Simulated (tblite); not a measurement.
C3H8N2Si.
Numbering: `[SiH3:1][C@H:2]1[CH:3]=[N:4][NH:5][CH2:6]1` (hydrogens: H7, H8, H9 on Si1; H10 on C2; H11 on C3; H12 on N5; H13, H14 on C6)

Cartesian coordinates in Å at the GFN2-xTB level; atoms count from 1:
```xyz
14
C3H8N2Si angstrom
Si     1.852   -0.140   -0.343
C      0.219    0.333    0.534
C     -0.537    1.329   -0.298
N     -1.586    0.860   -0.837
N     -1.716   -0.461   -0.525
C     -0.804   -0.815    0.570
H      2.515   -1.166    0.467
H      1.540   -0.659   -1.671
H      2.687    1.059   -0.429
H      0.430    0.730    1.530
H     -0.216    2.335   -0.486
H     -2.681   -0.750   -0.439
H     -1.332   -0.859    1.534
H     -0.371   -1.797    0.371
```

All values are computed: GFN2-xTB (tblite) harmonic vibrations without scaling, gas phase. The method is semi-empirical: single wavenumbers can be off by several per cent or more. Modes of hydrogen on silicon can be 10 to 20 % off. One conformer, not necessarily the lowest.

Harmonic wavenumbers (cm⁻¹): 87.1, 114.8, 202.1, 286.9, 498.1, 512.2, 556.0, 609.2, 701.7, 767.8, 774.7, 780.1, 784.4, 804.4, 840.9, 963.0, 994.3, 1022.3, 1070.7, 1089.8, 1136.7, 1163.0, 1197.0, 1230.9, 1267.7, 1334.3, 1495.0, 1662.2, 2254.0, 2271.3, 2301.4, 2854.6, 2942.8, 2958.6, 3152.7, 3409.2.

A = 5876, B = 2143, C = 1860 MHz; mass 100.046 u (most abundant isotopes); point group C1, symmetry number 1.

Q: Zero-point energy?

A: ½Σν̃ = 23046 cm⁻¹ = 275.69 kJ/mol.

Q: Entropy at 500 K, 1 bar (ideal gas, RRHO, classical rotation)?

A: Translation 177.04, rotation 119.50, vibration 121.60: S = 418.1 J/(mol K).

Q: And Cp and H(500 K) − H(0)?

A: Cp = 178.20 J/(mol K), of which vibrations give 144.94 (their classical limit is 36 R = 299.3); H(500 K) − H(0) = 50.86 kJ/mol without the zero-point energy, 34.23 from vibrations.

Q: Blend soft modes into free rotors: weight 1/[1 + (100 cm⁻¹/ν̃)⁴] for the oscillator and the rest for a rotor with moment μB/(μ + B), μ = h/(8π²ν), B = 10⁻⁴⁴ kg m². What vibrational entropy results?

A: 116.75 J/(mol K) in place of 121.60, which changes −T·S at 500 K by +2.43 kJ/mol.

Q: What must be added to the electronic energy to get the Gibbs energy at 500 K and 1 bar?

A: ZPE + [H(500 K) − H(0)] − T·S = 275.69 + 50.86 − 209.07 = 117.48 kJ/mol.

Q: How do the functions run with temperature in this model?

A: 
```tsv
T (K)	S (J/(mol K))	Cp (J/(mol K))	H − H(0) (kJ/mol)	G − H(0) (kJ/mol)	ln q(vib)
100	257.7	54.9	4.28	-21.49	0.62
200	303.3	81.7	11.00	-49.65	1.86
300	343.0	117.2	20.93	-81.98	3.24
800	515.1	233.1	113.38	-298.69	11.36
1000	569.7	256.0	162.43	-407.28	14.55
```

q(vib) and H(0) count from the zero-point level.

Q: Which modes carry the vibrational entropy at 500 K?

A: 87.1 cm⁻¹: 19.84; 114.8 cm⁻¹: 17.56; 202.1 cm⁻¹: 12.94; 286.9 cm⁻¹: 10.14; 498.1 cm⁻¹: 6.00; 512.2 cm⁻¹: 5.80 J/(mol K); the other 30 give 49.32 together.

Hindered rotation and anharmonicity are outside this model. Other conformers, if any are populated, would add a mixing term that is left out. The structure is chiral; the term R ln 2 for an equal mix with its mirror image is left out.

The GFN2-xTB harmonic vibrations run behind this (14 atoms in its input) took 0.57 s (wall time) on one thread of Arm Neoverse N1. The host was shared with other jobs, which can slow a run.
